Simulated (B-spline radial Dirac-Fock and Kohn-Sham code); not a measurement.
## Ionisation of each subshell: I⁷⁺

System: the I⁷⁺ ion in the configuration [Kr] 4d10, inside a Watson sphere of charge -7 and radius 1.6 Å (a model of the Madelung potential; inside it an electron's potential energy is raised by 63.0 eV); nuclear rms radius 4.75 fm (A = 127).

The run's input, task.json:

```json
{"items": [{
  "Z": 53,
  "q": 7,
  "cfg": [[1, 0, 2], [2, 0, 2], [2, 1, 6], [3, 0, 2], [3, 1, 6], [3, 2, 10], [4, 0, 2], [4, 1, 6], [4, 2, 10]],
  "A": 127,
  "rrms": 4.75,
  "watson": [-7, 1.6],
  "do": ["binding"]
}]}
```

Launch: `python xray_run.py task.json out`

Method: multi-electron Dirac-Fock with separately optimised hole states, Breit and Lamb-shift corrections added in first order. Computed with a B-spline atomic structure program. Correlation energy is missing from these numbers. Energies are counted from the vacuum level.

All terms are in eV, carry their sign (relaxation lowers the binding energy) and add up to the binding energy; ⟨r⟩ is the mean radius of the orbital in the initial state.

```
  subshell  −ε (Koopmans)  relaxation   Gaunt  retardation  self-energy  vacuum polarisation  binding energy  ⟨r⟩ (bohr)
    K (1s)        33391.8      -63.32  -83.66         6.78       -45.50                 6.30         33212.4       0.027
   L1 (2s)         5282.0      -32.28   -7.78         0.46        -5.68                 0.73          5237.5       0.117
L2 (2p1/2)         4943.7      -35.84  -13.90         1.55         0.36                -0.01          4895.9       0.099
L3 (2p3/2)         4643.8      -34.50   -9.95         1.86        -0.17                -0.04          4601.0       0.104
   M1 (3s)         1131.3      -12.13   -1.12         0.04        -1.17                 0.15          1117.1       0.312
M2 (3p1/2)          990.4      -12.66   -2.15         0.22         0.07                 0.00           975.9       0.303
M3 (3p3/2)          932.5      -12.12   -1.41         0.29        -0.03                -0.01           919.2       0.314
M4 (3d3/2)          687.2      -13.69   -0.66         0.03         0.10                -0.01           673.0       0.285
M5 (3d5/2)          675.2      -13.47   -0.33         0.04         0.07                -0.01           661.5       0.289
   N1 (4s)          237.8       -2.53   -0.20         0.01        -0.24                 0.03           234.9       0.740
N2 (4p1/2)          186.5       -2.34   -0.37         0.04         0.01                 0.00           183.9       0.771
N3 (4p3/2)          175.0       -2.15   -0.22         0.05        -0.01                 0.00           172.7       0.796
N4 (4d3/2)          90.06       -1.75   -0.05         0.00         0.02                 0.00           88.27       0.889
N5 (4d5/2)          88.18       -1.69    0.00         0.00         0.01                 0.00           86.51       0.899
```

For the deepest level, K (1s), the Breit terms make up -0.231 % of the binding energy, QED -0.118 % and orbital relaxation -0.191 %.

Spin-orbit splittings: 2p 294.9 eV, 3p 56.74 eV, 3d 11.50 eV, 4p 11.16 eV, 4d 1.76 eV.
